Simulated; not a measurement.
Minus the highest occupied eigenvalue as an estimate of the ionisation energy, Lu40+ to Lu59+. The LB94 potential has the -1/r tail that LDA and GGA lack but no energy functional. Method: scalar-relativistic Kohn-Sham, LB94 model potential, spin-polarised, spherical densities, finite nucleus; open shells are filled with parallel spins first (spin-orbit coupling, left out, can overturn this in heavy ions); Fermi nuclear charge, rms radius 5.37 fm; computed with a radial shooting solver on a logarithmic mesh with Libxc functionals.

| species | configuration | HOMO | -e(HOMO) (eV) | <r> (bohr) | IE, NIST (eV) | kind |
|---|---|---|---|---|---|---|
| Lu40+ | [Ar] 3d10 4s2 4p1 | 4p up | 1886.5 | 0.428 | 1933 | theory |
| Lu41+ | [Ar] 3d10 4s2 | 4s | 2089.4 | 0.416 | 2067 | theory |
| Lu42+ | [Ar] 3d10 4s1 | 4s up | 2147.2 | 0.414 | 2126 | semi-emp. |
| Lu43+ | [Ar] 3d10 | 3d | 3596.3 | 0.187 | 3590 | theory |
| Lu44+ | [Ar] 3d9 | 3d down | 3716.3 | 0.185 | 3706 | theory |
| Lu45+ | [Ar] 3d8 | 3d down | 3837.5 | 0.184 | 3828 | theory |
| Lu46+ | [Ar] 3d7 | 3d down | 3959.9 | 0.182 | 3960 | theory |
| Lu47+ | [Ar] 3d6 | 3d down | 4083.3 | 0.180 | 4086 | theory |
| Lu48+ | [Ar] 3d5 | 3d up | 4234.3 | 0.179 | 4211 | theory |
| Lu49+ | [Ar] 3d4 | 3d up | 4362.3 | 0.177 | 4403 | theory |
| Lu50+ | [Ar] 3d3 | 3d up | 4491.5 | 0.176 | 4532 | theory |
| Lu51+ | [Ar] 3d2 | 3d up | 4621.8 | 0.175 | 4673 | theory |
| Lu52+ | [Ar] 3d1 | 3d up | 4753.2 | 0.173 | 4803 | theory |
| Lu53+ | [Ar] | 3p | 5249.1 | 0.195 | 5168 | theory |
| Lu54+ | [Ne] 3s2 3p5 | 3p down | 5367.0 | 0.194 | 5282 | theory |
| Lu55+ | [Ne] 3s2 3p4 | 3p down | 5485.3 | 0.193 | 5408 | theory |
| Lu56+ | [Ne] 3s2 3p3 | 3p up | 5622.6 | 0.192 | 5525 | theory |
| Lu57+ | [Ne] 3s2 3p2 | 3p up | 5743.2 | 0.191 | 5937 | theory |
| Lu58+ | [Ne] 3s2 3p1 | 3p up | 5864.3 | 0.190 | 6070 | theory |
| Lu59+ | [Ne] 3s2 | 3s | 6355.0 | 0.193 | 6326 | theory |

Reference values: NIST Atomic Spectra Database (exp. = measured, semi-emp. = semi-empirical, theory = theoretical value adopted there). Open shells are spherical and high-spin; term and fine-structure splittings are not resolved. Spin-orbit splitting is averaged out at the scalar-relativistic level.

Run times: 20 timed runs behind this took 0.09 to 0.14 s of wall time each (median 0.12 s), on one thread (processor not recorded).
